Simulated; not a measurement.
A nudged elastic band was laid between two geometries of AlH6N3 + H2 (12 atoms, charge 0, multiplicity 1).

These are results of RKS B3LYP-D4/6-31G*, not measurements.

| Quantity | Value |
| --- | --- |
| movable images | 5 |
| climbing image | yes |
| spring | 5.0 eV/Å² |
| optimiser | quadratic models (default) |
| start path | through a guess of the saddle point |
| force threshold | 0.05 eV/Å |
| iteration limit | 60 |
| end points | relaxed |

First end point:

```xyz
12
Properties=species:S:1:pos:R:3
Al -0.105 -0.292 -0.039
N -0.179 -0.073 1.731
H -1.029 0.047 2.265
H 0.621 -0.093 2.350
N 1.431 -0.016 -0.899
H 1.650 -0.369 -1.820
H 2.206 0.524 -0.537
N -1.570 -0.761 -0.940
H -2.383 -1.207 -0.536
H -1.713 -0.604 -1.929
H 0.084 3.292 1.810
H 0.022 2.551 1.751
```

Last end point:

```xyz
12
Properties=species:S:1:pos:R:3
Al -0.115 0.729 -0.156
N -0.134 0.397 1.893
H -0.906 -0.246 2.066
H 0.744 -0.059 2.143
N 1.531 0.022 -0.529
H 1.626 -0.794 -1.124
H 2.297 0.651 -0.749
N -1.579 -0.280 -0.589
H -1.488 -1.166 -1.077
H -2.391 0.195 -0.971
H -0.292 2.325 -0.176
H -0.258 1.225 2.474
```

(1) What changes between the two ends?

(2) What energy profile does the band end with?

(3) What is the geometry of the highest image?

## Answers

(1) Bonds broken: H11–H12. Bonds formed: Al1–H11, N2–H12. AlH6N3 + H2 becomes AlH8N3.

(2) The forces met the threshold. The highest image is number 3 of 0 to 6, 96.2 kJ/mol above the first end and 135.6 kJ/mol above the last; the last end lies 39.4 kJ/mol below the first. Neighbouring images differ by up to 1.3 eV, so the band resolves the path poorly. A vibrational analysis at the climbing image gives one clearly imaginary mode, 1279i cm⁻¹: a first-order saddle point. The orbitals stay closed-shell, which can raise the energy where a bond breaks towards radicals; this wasn't checked here.

```
image  path coordinate (Å)  energy (kJ/mol)  H11–H12 (Å)  Al1–H11 (Å)  N2–H12 (Å)
    0                 0.00              0.0         0.75         4.04        2.63
    1                 1.02              1.4         0.75         3.52        2.63
    2                 2.03             15.1         0.75         2.74        2.29
    3                 3.05             96.2         1.02         1.88        1.39
    4                 4.20            -28.1         2.32         1.62        1.02
    5                 5.36            -33.0         2.73         1.60        1.02
    6                 6.51            -39.4         2.87         1.61        1.02
```

(3) 
```xyz
12
Properties=species:S:1:pos:R:3
Al -0.084 0.264 0.021
N -0.148 0.206 1.932
H -0.979 -0.048 2.461
H 0.686 -0.064 2.449
N 1.530 0.167 -0.748
H 1.822 -0.595 -1.348
H 2.145 0.961 -0.868
N -1.556 -0.413 -0.731
H -2.384 -0.703 -0.227
H -1.762 -0.338 -1.720
H -0.110 2.067 0.569
H -0.125 1.496 1.416
```

Time of the run: 5.1 min on 1 thread of Arm Neoverse V1, with other jobs on the host, peak memory 0.16 GiB.
